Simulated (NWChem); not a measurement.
InNH6; SMILES of its parts N.[InH3]

```xyz
8

In     0.0000     0.0000    -0.3991
H      1.2344     1.2344    -0.5874
H      0.4518    -1.6862    -0.5874
H     -1.6862     0.4518    -0.5874
N      0.0000     0.0000     2.0184
H     -0.6761    -0.6761     2.3970
H     -0.2475     0.9236     2.3970
H      0.9236    -0.2475     2.3970
```
Atoms are numbered in this order, from 1.

Results from NWChem. Medium grid unless said otherwise, to which SCAN and Minnesota functionals are sensitive. All runs use the structure optimised with PBE-D3(BJ)/def2-SVP. def2 effective core potentials on In; no spin-orbit coupling.

For level r2SCAN/def2-SVP:

- highest occupied level (eV) = -6.31
- orbital gap (eV) = 5.89

Q: What are these values for level PBE/def2-SVP?

A: 
- highest occupied level (eV) = -6.01
- orbital gap (eV) = 5.04
